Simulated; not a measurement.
Species: the lead ion Pb9+. Configuration: [Xe] 4f14 5d4.5 5f0.5 (fractional occupations, a model configuration).

Calculated with a radial shooting solver on a logarithmic mesh with Libxc functionals: scalar-relativistic Kohn-Sham, BLYP, spin-polarised, spherical densities, point nucleus; open shells are filled with parallel spins first (spin-orbit coupling, left out, can overturn this in heavy ions).

Energy parts (eV):
| part | energy |
|---|---|
| total | -567609.73 |
| kinetic | 641905.52 |
| electron-nucleus | -1406706.99 |
| Hartree | 207595.16 |
| exchange-correlation | -10403.43 |

Orbitals (lengths in bohr, moments of r in powers of bohr; <r^-3> diverges for s and p1/2; r(max) is where P^2 peaks):
| orbital | occ. | eigenvalue (eV) | r(max) | <r^-3> |
|---|---|---|---|---|
| 1s up | 1 | -88296.85 | 0.009837 | - |
| 1s down | 1 | -88296.85 | 0.009837 | - |
| 2s up | 1 | -15916.25 | 0.05713 | - |
| 2s down | 1 | -15915.62 | 0.05713 | - |
| 2p up | 3 | -13671.46 | 0.04760 | 29580 |
| 2p down | 3 | -13670.95 | 0.04760 | 29580 |
| 3s up | 1 | -3932.775 | 0.1611 | - |
| 3s down | 1 | -3932.481 | 0.1611 | - |
| 3p up | 3 | -3289.331 | 0.1613 | 6864 |
| 3p down | 3 | -3289.010 | 0.1613 | 6864 |
| 3d up | 5 | -2634.047 | 0.1314 | 833.3 |
| 3d down | 5 | -2633.554 | 0.1314 | 833.3 |
| 4s up | 1 | -1003.743 | 0.3620 | - |
| 4s down | 1 | -1003.095 | 0.3621 | - |
| 4p up | 3 | -792.7687 | 0.3821 | 1691 |
| 4p down | 3 | -792.1596 | 0.3822 | 1690 |
| 4d up | 5 | -548.9172 | 0.3880 | 181.6 |
| 4d down | 5 | -548.2088 | 0.3881 | 181.7 |
| 4f up | 7 | -279.4954 | 0.3491 | 36.98 |
| 4f down | 7 | -278.5935 | 0.3491 | 37.12 |
| 5s up | 1 | -287.1058 | 0.7834 | - |
| 5s down | 1 | -283.2937 | 0.7798 | - |
| 5p up | 3 | -226.1370 | 0.8684 | 344.7 |
| 5p down | 3 | -221.6714 | 0.8639 | 350.8 |
| 5d up | 4.5 | -154.3703 | 1.009 | 29.68 |
| 5d down | 0 | -149.6344 | 1.005 | 29.72 |
| 5f up | 0.5 | -88.6401 | 1.369 | 3.704 |
| 5f down | 0 | -85.3577 | 1.411 | 3.339 |
| 6s up | 0 | -120.4767 | 1.618 | - |
| 6s down | 0 | -118.2135 | 1.638 | - |
| 6p up | 0 | -100.6984 | 1.828 | 96.37 |
| 6p down | 0 | -99.3214 | 1.857 | 90.59 |
| 6d up | 0 | -76.2593 | 2.211 | 8.951 |
| 6f up | 0 | -52.1185 | 3.012 | 1.523 |

The highest occupied level is 5f up at -88.640 eV. The configuration is held as typed, so some empty levels lie below it. Spin moment in Bohr magnetons: 5.

The calculation behind this took 0.37 s of wall time on one thread (processor not recorded).
